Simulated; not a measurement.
Values are calculated unless marked as measured or tabulated.
Bh, 107 electrons, occupied as [Rn] 5f14 6d5.5 7s1.5 (fractional occupations, a model configuration). Code: a radial shooting solver on a logarithmic mesh with Libxc functionals. Model: non-relativistic Kohn-Sham, r2SCAN, spin-unpolarised, spherical densities, point nucleus; meta-GGA in the generalised Kohn-Sham scheme; relativity is left out, which matters for an element this heavy.

Local quantities along the radius. ELF = 1/(1 + alpha^2) is the electron localisation function; alpha = (tau - tau_W)/tau_unif compares the Pauli kinetic energy density with that of the uniform gas; 4 pi r^2 rho is in e/bohr; s = |grad rho|/(2 (3 pi^2)^(1/3) rho^(4/3)) is the reduced gradient.

r (bohr),ELF,alpha,4 pi r^2 rho,s
0.0005508,0.999,0.02437,3.011,0.3741
0.0006463,0.999,0.02505,4.062,0.3766
0.0007646,0.999,0.02591,5.542,0.3798
0.0008972,0.999,0.02692,7.419,0.3834
0.001053,0.999,0.02815,9.882,0.3876
0.001236,0.999,0.02967,13.09,0.3926
0.001462,0.999,0.03167,17.45,0.3988
0.001715,0.999,0.03407,22.76,0.4059
0.002013,0.999,0.03713,29.42,0.4143
0.002362,0.998,0.04108,37.60,0.4244
0.002772,0.998,0.04626,47.45,0.4364
0.003279,0.997,0.05359,59.60,0.4515
0.003848,0.996,0.06320,72.74,0.4687
0.004516,0.994,0.07667,86.97,0.4893
0.005299,0.991,0.09609,101.6,0.5137
0.006268,0.984,0.1267,116.1,0.5439
0.007356,0.971,0.1720,127.7,0.5769
0.008633,0.944,0.2435,135.9,0.6128
0.01013,0.886,0.3585,139.7,0.6475
0.01189,0.773,0.5414,139.0,0.6719
0.01406,0.594,0.8275,135.1,0.6675
0.0165,0.429,1.154,131.5,0.6116
0.01937,0.344,1.383,132.0,0.4990
0.02273,0.357,1.342,140.1,0.3682
0.02688,0.465,1.073,157.7,0.2785
0.03155,0.601,0.8155,179.1,0.2645
0.03702,0.688,0.6738,197.5,0.3019
0.04345,0.692,0.6670,204.9,0.3607
0.05099,0.607,0.8047,198.8,0.4086
0.06031,0.462,1.078,185.6,0.4007
0.07078,0.392,1.246,179.7,0.3159
0.08306,0.456,1.093,188.0,0.2295
0.09747,0.591,0.8315,202.7,0.2279
0.1153,0.658,0.7213,204.6,0.3027
0.1353,0.574,0.8620,184.0,0.3801
0.1588,0.402,1.220,157.2,0.3641
0.1863,0.376,1.287,148.4,0.2294
0.2187,0.550,0.9049,158.6,0.1787
0.2587,0.702,0.6515,159.2,0.2805
0.3035,0.672,0.6986,129.1,0.4465
0.3562,0.413,1.191,86.27,0.5656
0.418,0.239,1.782,62.35,0.3723
0.4945,0.467,1.067,63.90,0.1516
0.5803,0.693,0.6663,68.19,0.2374
0.681,0.683,0.6817,59.16,0.3950
0.7991,0.529,0.9433,42.00,0.5283
0.9378,0.373,1.297,27.84,0.5599
1.109,0.387,1.258,19.76,0.4943
1.302,0.529,0.9434,15.37,0.4985
1.528,0.606,0.8058,11.43,0.6031
1.793,0.544,0.9164,7.653,0.7575
2.121,0.380,1.278,4.581,0.9171
2.489,0.252,1.722,2.744,1.017
2.921,0.211,1.937,1.698,1.073
3.427,0.236,1.801,1.082,1.170
4.022,0.296,1.543,0.6735,1.396
4.758,0.355,1.349,0.3716,1.853
5.583,0.373,1.298,0.1818,2.625
6.552,0.334,1.414,0.07353,3.994
7.689,0.236,1.801,0.02369,6.536
9.096,0.108,2.878,0.005451,11.93
10.67,0.034,5.297,0.001001,23.12
12.53,0.008,10.86,0.0001334,49.64

On this mesh the ELF has minima near r = 0.019, 0.071, 0.19, 0.42, 0.94, 2.9 bohr, which separate the shells, and maxima near 0.043 (0.69), 0.12 (0.66), 0.26 (0.70), 0.58 (0.69), 1.5 (0.61), 5.6 (0.37).

Timing: the calculation behind this took 0.2 s of wall time on one thread of Arm Neoverse N1. The host was shared with other jobs.
